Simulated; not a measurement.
Species: the astatine ion At3+. Configuration: [Xe] 4f13.5 5d10 6s2 6p2.5 (fractional occupations, a model configuration).

Method: Dirac Kohn-Sham, BLYP, spin-unpolarised, spherical densities, point nucleus; open shells are shared between the two j in proportion to 2j + 1; computed with a radial shooting solver on a logarithmic mesh with Libxc functionals.

Energy parts (hartree):
total: -22923.0784
kinetic: 27079.6353
electron-nucleus: -58223.4204
Hartree: 8635.9415
exchange-correlation: -415.2348

Orbitals (lengths in bohr, moments of r in powers of bohr; r(max) is where P^2 peaks):
\begin{tabular}{lrrrrrr}
orbital & occ. & eigenvalue (hartree) & <r^2> & <r> & r(max) & <r^4> \\ \hline
1s1/2 & 2 & -3520.920 & 0.0003248 & 0.01528 & 0.009288 & 2.948e-07 \\
2s1/2 & 2 & -638.9804 & 0.004850 & 0.06355 & 0.05453 & 0.00004160 \\
2p1/2 & 2 & -614.4380 & 0.003394 & 0.05195 & 0.03964 & 0.00002433 \\
2p3/2 & 4 & -518.8416 & 0.004571 & 0.06126 & 0.04771 & 0.00004101 \\
3s1/2 & 2 & -157.0987 & 0.03139 & 0.1652 & 0.1535 & 0.001493 \\
3p1/2 & 2 & -146.0097 & 0.02843 & 0.1559 & 0.1428 & 0.001286 \\
3p3/2 & 4 & -124.4589 & 0.03470 & 0.1728 & 0.1590 & 0.001885 \\
3d3/2 & 4 & -106.4539 & 0.02632 & 0.1498 & 0.1231 & 0.001222 \\
3d5/2 & 6 & -101.9245 & 0.02801 & 0.1548 & 0.1275 & 0.001368 \\
4s1/2 & 2 & -38.14966 & 0.1485 & 0.3626 & 0.3436 & 0.03174 \\
4p1/2 & 2 & -33.28905 & 0.1498 & 0.3627 & 0.3406 & 0.03308 \\
4p3/2 & 4 & -27.88427 & 0.1796 & 0.3976 & 0.3729 & 0.04735 \\
4d3/2 & 4 & -20.02084 & 0.1836 & 0.3989 & 0.3627 & 0.05267 \\
4d5/2 & 6 & -19.01101 & 0.1936 & 0.4098 & 0.3723 & 0.05843 \\
4f5/2 & 5.78571 & -8.76970 & 0.2012 & 0.4120 & 0.3242 & 0.07578 \\
4f7/2 & 7.71429 & -8.52778 & 0.2067 & 0.4177 & 0.3286 & 0.07995 \\
5s1/2 & 2 & -8.15004 & 0.6877 & 0.7838 & 0.7335 & 0.6719 \\
5p1/2 & 2 & -6.39967 & 0.7704 & 0.8275 & 0.7631 & 0.8625 \\
5p3/2 & 4 & -5.27494 & 0.9339 & 0.9112 & 0.8364 & 1.271 \\
5d3/2 & 4 & -2.77042 & 1.325 & 1.077 & 0.9384 & 2.767 \\
5d5/2 & 6 & -2.61823 & 1.410 & 1.110 & 0.9653 & 3.139 \\
6s1/2 & 2 & -1.78566 & 3.709 & 1.823 & 1.656 & 19.76 \\
6p1/2 & 0.833333 & -1.34106 & 4.802 & 2.070 & 1.850 & 33.79 \\
6p3/2 & 1.66667 & -1.17892 & 5.843 & 2.286 & 2.048 & 49.69 \\
\end{tabular}

The highest occupied level is 6p3/2 at -32.080 eV. The density falls to 0.001 e/bohr^3 at r = 3.80 bohr.

The run behind this took 0.21 s on one thread (processor not recorded).
